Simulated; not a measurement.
The radium ion Ra+, 87 electrons, occupied as [Xe] 4f14 5d10 6p6 7s1 6d2 (not the ground configuration).

All-electron calculation, scalar-relativistic Kohn-Sham, Wu-Cohen GGA, spin-polarised, spherical densities, point nucleus; open shells are filled with parallel spins first (spin-orbit coupling, left out, can overturn this in heavy ions). Program: a radial shooting solver on a logarithmic mesh with Libxc functionals.

Energy parts (Ry):
| part | energy |
|---|---|
| total | -49939.9040 |
| kinetic | 57780.9308 |
| electron-nucleus | -125564.7321 |
| Hartree | 18712.3140 |
| exchange-correlation | -868.4166 |

Orbitals (lengths in bohr, moments of r in powers of bohr):
orbital  occ.  eigenvalue (Ry)      <r^2>       <r^4>
1s up       1        -7662.334  0.0002958   2.466e-07
1s down     1        -7662.334  0.0002958   2.466e-07
2s up       1        -1409.030   0.004447  0.00003453
2s down     1        -1409.028   0.004447  0.00003453
2p up       3        -1186.931   0.003896  0.00003024
2p down     3        -1186.929   0.003896  0.00003024
3s up       1        -350.3369    0.02851    0.001225
3s down     1        -350.3357    0.02851    0.001225
3p up       3        -287.9748    0.03013    0.001420
3p down     3        -287.9735    0.03013    0.001420
3d up       5        -230.2642    0.02502    0.001092
3d down     5        -230.2623    0.02502    0.001092
4s up       1        -86.77150     0.1333     0.02548
4s down     1        -86.76911     0.1333     0.02548
4p up       3        -66.37502     0.1544     0.03486
4p down     3        -66.37265     0.1544     0.03486
4d up       5        -44.63312     0.1700     0.04481
4d down     5        -44.63037     0.1700     0.04481
4f up       7        -21.13406     0.1771     0.05752
4f down     7        -21.13109     0.1771     0.05751
5s up       1        -18.90712     0.5969      0.5021
5s down     1        -18.89923     0.5968      0.5021
5p up       3        -12.80716     0.7622      0.8357
5p down     3        -12.79909     0.7621      0.8353
5d up       5         -6.13332      1.112       1.896
5d down     5         -6.12407      1.110       1.885
6p up       3         -2.01330      4.486       29.72
6p down     3         -1.94926      4.351       27.81
6d up       2         -0.66710      10.61       180.9
6d down     0         -0.54821      10.32       174.9
7s up       1         -0.71461      16.54       392.4
7s down     0         -0.58268      16.88       415.2

The highest occupied level is 6d up at -9.076 eV. Summed over all electrons, <r^2> = 87.04 bohr^2, which gives a Langevin (diamagnetic) susceptibility term of -68.9 x 10^-6 cm^3/mol.

The calculation behind this took 0.33 s of wall time on one thread (processor not recorded).
